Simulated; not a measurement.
Values are calculated unless marked as measured or tabulated.
The californium ion Cf2+, 96 electrons, occupied as [Rn] 5f9 6d1 (not the ground configuration).

Code: a radial shooting solver on a logarithmic mesh with Libxc functionals. Model: scalar-relativistic Kohn-Sham, PBE, spin-unpolarised, spherical densities, finite nucleus; Fermi nuclear charge, rms radius 5.84 fm (estimated from 0.836 A^(1/3) + 0.57 fm).

Energy parts (Ry):
total: -65824.0289
kinetic: 79566.7014
electron-nucleus: -168482.5001
Hartree: 24150.2013
exchange-correlation: -1058.4315

Orbitals (lengths in bohr, moments of r in powers of bohr):
1s: occ. 2; eigenvalue (Ry) -9959.477; <r^2> 0.0002180; <r> 0.01240
2s: occ. 2; eigenvalue (Ry) -1910.022; <r^2> 0.003227; <r> 0.05199
2p: occ. 6; eigenvalue (Ry) -1549.898; <r^2> 0.002991; <r> 0.04935
3s: occ. 2; eigenvalue (Ry) -492.9503; <r^2> 0.02069; <r> 0.1343
3p: occ. 6; eigenvalue (Ry) -394.4157; <r^2> 0.02278; <r> 0.1400
3d: occ. 10; eigenvalue (Ry) -316.9498; <r^2> 0.01908; <r> 0.1278
4s: occ. 2; eigenvalue (Ry) -131.1417; <r^2> 0.09418; <r> 0.2889
4p: occ. 6; eigenvalue (Ry) -99.02864; <r^2> 0.1119; <r> 0.3140
4d: occ. 10; eigenvalue (Ry) -69.53332; <r^2> 0.1211; <r> 0.3247
4f: occ. 14; eigenvalue (Ry) -39.32805; <r^2> 0.1158; <r> 0.3156
5s: occ. 2; eigenvalue (Ry) -30.95168; <r^2> 0.3881; <r> 0.5893
5p: occ. 6; eigenvalue (Ry) -20.72142; <r^2> 0.4985; <r> 0.6666
5d: occ. 10; eigenvalue (Ry) -10.72701; <r^2> 0.6754; <r> 0.7714
5f: occ. 9; eigenvalue (Ry) -1.65740; <r^2> 1.574; <r> 1.136
6s: occ. 2; eigenvalue (Ry) -5.45082; <r^2> 1.861; <r> 1.291
6p: occ. 6; eigenvalue (Ry) -3.03631; <r^2> 2.935; <r> 1.615
6d: occ. 1; eigenvalue (Ry) -1.07117; <r^2> 7.572; <r> 2.561

The highest occupied level is 6d at -14.574 eV. The electron density at the nucleus is 1.149e+07 e/bohr^3 (large components only). Summed over all electrons, <r^2> = 57.68 bohr^2, which gives a Langevin (diamagnetic) susceptibility term of -45.7 x 10^-6 cm^3/mol. The density falls to 0.001 e/bohr^3 at r = 3.84 bohr.

Run time: the run behind this took 0.24 s of wall time on one thread (processor not recorded).
